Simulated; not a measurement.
Species: No IV. Configuration: [Rn] 5f12.5 6f0.5 (fractional occupations, a model configuration).

All-electron calculation, Dirac Kohn-Sham, RPBE, spin-unpolarised, spherical densities, finite nucleus; open shells are shared between the two j in proportion to 2j + 1; Fermi nuclear charge, rms radius 5.9 fm (estimated from 0.836 A^(1/3) + 0.57 fm). Program: a radial shooting solver on a logarithmic mesh with Libxc functionals.

Energy parts (hartree):
| part | energy |
|---|---|
| total | -36758.3748 |
| kinetic | 48011.5668 |
| electron-nucleus | -97567.0289 |
| Hartree | 13380.0264 |
| exchange-correlation | -582.9391 |

Orbitals (lengths in bohr, moments of r in powers of bohr; <r^-3> diverges for s and p1/2):
orbital      occ.  eigenvalue (hartree)      <r>   <1/r>  <r^-3>
1s1/2           2             -5494.351  0.01162   149.4       -
2s1/2           2             -1069.913  0.04784   38.80       -
2p1/2           2             -1037.280  0.03804   38.91       -
2p3/2           4             -798.9397  0.04974   25.71   51760
3s1/2           2             -279.5299   0.1253   13.91       -
3p1/2           2             -264.1688   0.1169   13.85       -
3p3/2           4             -207.7903   0.1377   10.34   13450
3d3/2           4             -183.6810   0.1180   10.24    2418
3d5/2           6             -173.0231   0.1240   9.622    1739
4s1/2           2             -76.18463   0.2700   5.964       -
4p1/2           2             -68.95386   0.2666   5.863       -
4p3/2           4             -53.51329   0.3060   4.663    3757
4d3/2           4             -42.13625   0.2991   4.492   648.4
4d5/2           6             -39.42773   0.3102   4.272   451.7
4f5/2           6             -24.43725   0.2920   4.039   118.3
4f7/2           8             -23.67588   0.2973   3.956   109.0
5s1/2           2             -18.62625   0.5462   2.717       -
5p1/2           2             -15.59279   0.5610   2.607       -
5p3/2           4             -11.52568   0.6431   2.145   982.7
5d3/2           4              -7.08899   0.6990   1.928   146.7
5d5/2           6              -6.48984   0.7265   1.838   100.1
6s1/2           2              -3.60829    1.189   1.140       -
6p1/2           2              -2.67309    1.307   1.023       -
6p3/2           4              -2.00282    1.554  0.8304   151.6
5f5/2     5.35714              -1.57554   0.9779   1.353   15.15
5f7/2     7.14286              -1.48273    1.007   1.313   13.54
6f5/2    0.214286              -0.39509    4.631  0.2590  0.3708
6f7/2    0.285714              -0.39278    4.675  0.2573  0.3639

The highest occupied level is 6f7/2 at -10.688 eV. The density falls to 0.001 e/bohr^3 at r = 3.60 bohr.

The run behind this took 0.21 s on one thread (processor not recorded).
